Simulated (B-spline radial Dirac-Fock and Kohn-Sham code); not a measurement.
## Magnetic form factor of the 5d shell of Po⁴⁺

System: Po⁴⁺, [Xe] 4f14 5d9 6s2 6p1 (not the ground configuration).

The run's input, task.json:

```json
{"items": [{
  "Z": 84,
  "q": 4,
  "cfg": [[1, 0, 2], [2, 0, 2], [2, 1, 6], [3, 0, 2], [3, 1, 6], [3, 2, 10], [4, 0, 2], [4, 1, 6], [4, 2, 10], [4, 3, 14], [5, 0, 2], [5, 1, 6], [5, 2, 9], [6, 0, 2], [6, 1, 1]],
  "A": 209,
  "rrms": 5.5628,
  "do": ["scatter"],
  "s": [0.0, 0.05, 0.1, 0.15, 0.2, 0.25, 0.3, 0.35, 0.4, 0.45, 0.5, 0.6, 0.7, 0.8, 0.9, 1.0, 1.1, 1.2, 1.4, 1.6, 1.8, 2.0, 2.5, 3.0, 3.5, 4.0, 5.0, 6.0],
  "pz": [0, 0.1, 0.14, 0.19, 0.25, 0.34, 0.47, 0.64, 0.87, 1.2, 1.6, 2.2, 3.0, 4.1, 5.5, 7.5, 10.0, 14.0, 19.0, 26.0, 35.0],
  "hv_scatter": [2000, 5000, 10000, 17479.3, 100000, 200000, 500000, 1000000]
}]}
```

Launch: `python xray_run.py task.json out`

Model: Dirac-Fock densities. Program: a radial finite-basis atomic code. ⟨j_K⟩ is the integral of the 5d radial density with the spherical Bessel function j_K(4πsr), s = sin θ/λ.

```csv
s (Å⁻¹),⟨j0⟩,⟨j2⟩,⟨j4⟩
0,1.0000,0.0000,0.0000
0.05,0.9734,0.0106,0.0000
0.1,0.8974,0.0401,0.0006
0.15,0.7829,0.0827,0.0030
0.2,0.6448,0.1300,0.0085
0.25,0.4990,0.1741,0.0180
0.3,0.3598,0.2084,0.0315
0.35,0.2374,0.2292,0.0481
0.4,0.1378,0.2353,0.0663
0.45,0.0628,0.2281,0.0841
0.5,0.0112,0.2101,0.0999
0.6,-0.0352,0.1554,0.1206
0.7,-0.0338,0.0957,0.1238
0.8,-0.0129,0.0466,0.1122
0.9,0.0096,0.0138,0.0915
1,0.0256,-0.0035,0.0676
1.1,0.0332,-0.0091,0.0451
1.2,0.0338,-0.0075,0.0265
1.4,0.0235,0.0039,0.0037
1.6,0.0103,0.0135,-0.0030
```

Radial moments of the shell: ⟨r²⟩ = 1.463, ⟨r⁴⟩ = 3.347, ⟨r⁶⟩ = 11.36 in powers of bohr.

Values without a named source are computed, but for edge energies of neutral atoms, which are taken from tables.
